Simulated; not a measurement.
Species: Re71+. Configuration: [He] 3d2 (not the ground configuration).

All-electron calculation, scalar-relativistic Kohn-Sham, BLYP, spin-polarised, spherical densities, finite nucleus; open shells are filled with parallel spins first (spin-orbit coupling, left out, can overturn this in heavy ions); Fermi nuclear charge, rms radius 5.3698 fm. Program: a radial shooting solver on a logarithmic mesh with Libxc functionals.

Energy parts (eV):
| part | energy |
|---|---|
| total | -181359.59 |
| kinetic | 213437.46 |
| electron-nucleus | -397266.10 |
| Hartree | 4131.89 |
| exchange-correlation | -1662.84 |

Orbitals (lengths in bohr, moments of r in powers of bohr):
orbital,occ.,eigenvalue (eV),<r^4>
1s up,1,-80876.31,5.310e-07
1s down,1,-80875.06,5.308e-07
3d up,2,-7960.789,0.0008507

The highest occupied level is 3d up at -7960.8 eV. Summed over all electrons, <r^2> = 0.04668 bohr^2, which gives a Langevin (diamagnetic) susceptibility term of -0.037 x 10^-6 cm^3/mol. The spin density at the nucleus is -29.50 e/bohr^3 (1s -29.50).

Run time: the calculation behind this took 0.05 s of wall time on one thread (processor not recorded).
